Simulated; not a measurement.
A set of 12 reactions (redistribution), with CCSD(T)/CBS values in kJ/mol:

```json
{"reaction": "`[SiH]S` + `F[Si]N([SiH3])[SiH3]` → `[SiH3]N([SiH3])[Si]S` + `F[SiH]`", "ΔE": "55.0"}
{"reaction": "`C#C[SiH](Cl)Cl` + `CS[SiH2]O` → `CS[SiH](Cl)Cl` + `C#C[SiH2]O`", "ΔE": "-2.3"}
{"reaction": "`[F][Al]([Br])[Br]` + `[O]=[Mo]([OH])([F])([F])[Cl]` → `[OH][Al]([Br])[Br]` + `[O]=[Mo]([F])([F])([F])[Cl]`", "ΔE": "26.8"}
{"reaction": "`[SH][In]([SH])[SH]` + `[OH][In]([OH])[OH]` → `[OH][In]([SH])[SH]` + `[OH][In]([OH])[SH]`", "ΔE": "-3.8"}
{"reaction": "`CS[SiH](N)Cl` + `N[SiH2]C[SiH](N)F` → `N[SiH2]C[SiH](N)Cl` + `CS[SiH](N)F`", "ΔE": "-4.7"}
{"reaction": "`C#[C][GaH][CH3]` + `O=CB(F)F` → `[CH3][GaH][CH]=O` + `C#CB(F)F`", "ΔE": "12.2"}
{"reaction": "2 `C[Se][SiH2]S` → `C[Se][SiH2][Se]C` + `S[SiH2]S`", "ΔE": "9.1"}
{"reaction": "`OCNBF` + `C=N[SiH2]N` → `C=NBF` + `N[SiH2]NCO`", "ΔE": "26.2"}
{"reaction": "`C=C([SiH3])C[SiH3]` + `O=C[SiH](F)[SiH3]` → `O=C[SiH]([SiH3])[SiH3]` + `C=C(F)C[SiH3]`", "ΔE": "171.2"}
{"reaction": "`C#C[SiH](Cl)Cl` + `C[O][Sc]([F])[F]` → `C#C[SiH](Cl)OC` + `[F][Sc]([F])[Cl]`", "ΔE": "-45.8"}
{"reaction": "`N[SiH](O)BO` + `CO[SiH2]SC` → `CS[SiH2]BO` + `CO[SiH](N)O`", "ΔE": "-22.1"}
{"reaction": "`[SiH3][SiH2]S` + `CO[SiH2][S][GeH3]` → `[SiH3][SiH2][S][GeH3]` + `CO[SiH2]S`", "ΔE": "1.3"}
```

Computed with an electronic-structure code on PBE0-D4/def2-TZVP structures; ΔE is electronic, products minus reactants. CCSD(T)/CBS is the MP2 limit (def2-TZVPP, def2-QZVPP) plus CCSD(T) − MP2 in def2-TZVPP, frozen cores. This one scheme is used for every species. DFT in def2-TZVPP. B3LYP here is the variant with VWN-RPA as its local correlation; programs differ in this. def2 core potentials past Kr. For Br, Ga, Ge, In, Mo, Sc, Se outer-core shells are correlated without core-valence functions, which leaves a few kJ/mol of doubt a bond. Scalar relativity is left out up to krypton. One conformer a species, not always the lowest.

(1) Give the mean, mean absolute and largest difference (level minus CCSD(T)/CBS, kJ/mol) for: PBE-D4, PBE0-D4, B3LYP-D4, ωB97M-V, PBE, r2SCAN, PBE0, B3LYP, HF/def2-TZVPP, CCSD/def2-TZVPP, HF/def2-QZVPP, MP2/def2-QZVPP, SCS-MP2/def2-QZVPP, MP2/CBS(def2). (Best estimate.)

The largest T1 diagnostic in the set is 0.024, for `[O]=[Mo]([OH])([F])([F])[Cl]` (customary mark 0.02).

CCSD(T)/CBS is a level of theory with its own doubt, and the functionals carry their triple-zeta basis error, so these figures describe this set and don't rank the functionals.

Answers

(1) The program gave:
```csv
level,mean,mean absolute,largest
PBE-D4,-5.2,7.1,-36.2
PBE0-D4,-3.9,4.4,-27.8
B3LYP-D4,-2.8,3.4,-11.4
ωB97M-V,-1.7,2.8,-8.6
PBE,-4.8,8.0,-38.5
r2SCAN,-3.9,6.0,-22.9
PBE0,-3.5,5.3,-29.6
B3LYP,-2.2,4.6,-15.1
HF/def2-TZVPP,0.1,5.3,-22.2
CCSD/def2-TZVPP,-0.2,2.1,-6.1
HF/def2-QZVPP,0.1,5.6,-23.7
MP2/def2-QZVPP,1.9,2.0,13.5
SCS-MP2/def2-QZVPP,1.9,2.1,13.0
MP2/CBS(def2),2.1,2.3,14.9
```

Wall-clock times of runs on species here (3 to 15 atoms): PBE-D4/def2-TZVPP single point (46 runs), 0.45 to 10 s each on 2 to 4 threads, plus one NVIDIA H100 GPU for 6 of the runs; B97M-V/def2-TZVPP single point (32 runs), 1.2 to 23 s each on 2 to 4 threads, plus one NVIDIA H100 GPU for 2 of the runs; MP2/def2-QZVPP single point (42 runs), 4.3 to 76 s each on 2 to 4 threads, plus one NVIDIA H100 GPU for 7 of the runs; PBE0-D4/def2-TZVP vibrational analysis (32 runs), 3.7 s to 8.4 min each on 2 to 4 threads, plus one NVIDIA H100 GPU for 2 of the runs. They ran on various AMD EPYC, Arm Neoverse and Intel Xeon processors (where recorded). Some hosts and some GPUs were shared with other jobs. The program was a development build.
